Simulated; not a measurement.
Results of a calculation; reference values are marked as such.
All-electron atom: Hf+ in [Xe] 4f14 5d1 6s1 6p1 (not the ground configuration). Code: a radial shooting solver on a logarithmic mesh with Libxc functionals. Model: Dirac Kohn-Sham, LDA (Slater exchange, Perdew-Wang correlation), spin-unpolarised, spherical densities, point nucleus; open shells are shared between the two j in proportion to 2j + 1.

Radial electron density D(r) = 4 pi r^2 rho(r):

r (bohr)  D(r) (e/bohr)
0.003862          45.85
0.004532          54.66
0.005276          63.63
0.006192          73.29
0.007208          82.15
0.008459          90.43
0.009847          96.55
0.01156           100.4
0.01345           101.3
0.01579           99.33
0.01838           95.61
0.02157           91.50
0.02511           89.59
0.02946           91.87
0.0343            99.08
0.04025           110.8
0.04686           122.4
0.05499           130.0
0.06402           129.1
0.07513           119.8
0.08746           108.0
0.1026            100.8
0.1195            103.8
0.1402            113.7
0.1632            119.0
0.1916            110.3
0.223             89.60
0.2617            67.72
0.3047            59.16
0.3575            63.69
0.4162            70.01
0.4884            67.43
0.5686            55.24
0.6673            39.27
0.7768            27.43
0.9116            19.97
1.061             15.64
1.245             11.76
1.45              8.151
1.701             4.933
1.981             2.874
2.324             1.719
2.706             1.218
3.175            0.9283
3.697            0.6880
4.338            0.4389
5.05             0.2415
5.926            0.1044
6.899           0.03751
8.096          0.009696
9.426          0.001986
11.06         0.0002602

D(r) has 4 maxima, at r = 0.0130, 0.0586, 0.162, 0.437 bohr, and minima at 0.0253, 0.106, 0.310 bohr, inside which lie 2.02, 11.15, 29.89 electrons.

Time and hardware: the run behind this took 0.2 s (wall time) on one thread (processor not recorded).
